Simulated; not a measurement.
Results of a calculation; reference values are marked as such.
Kinetic energies: the exact non-interacting value of the Kohn-Sham orbitals and orbital-free approximations, as 100 (|E| - |E exact|)/|E exact|, negative where the magnitude is too small. Species: Og [Rn] 5f14 6d10 7s2 7p6; Tc [Kr] 4d5 5s2; O4+ [He] 2s2. Level of theory: non-relativistic Kohn-Sham, exchange-only LDA, spin-polarised, spherical densities, point nucleus (a radial shooting solver on a logarithmic mesh with Libxc functionals). Every spin shell is full or empty, so the densities are truly spherical. Functionals are evaluated on that one density, not self-consistently.

| functional | Og | Tc | O4+ |
|---|---|---|---|
| exact (hartree) | 46303.5 | 4198.37 | 67.5027 |
| Thomas-Fermi | -4.08 | -5.54 | -10.70 |
| von Weizsacker | -68.96 | -56.34 | -10.71 |
| TF + vW | +26.96 | +38.13 | +78.59 |
| TF + vW/9 | -0.63 | -0.68 | -0.78 |
| LC94 | +0.03 | +0.07 | -0.74 |
| revAPBEK | +0.15 | +0.33 | +0.06 |
| Thakkar | -0.89 | -0.52 | -0.55 |
| LKT | +13.74 | +20.32 | +50.52 |

Timing: 3 timed runs behind this took 0.07 to 0.3 s of wall time each, on one thread (processor not recorded).
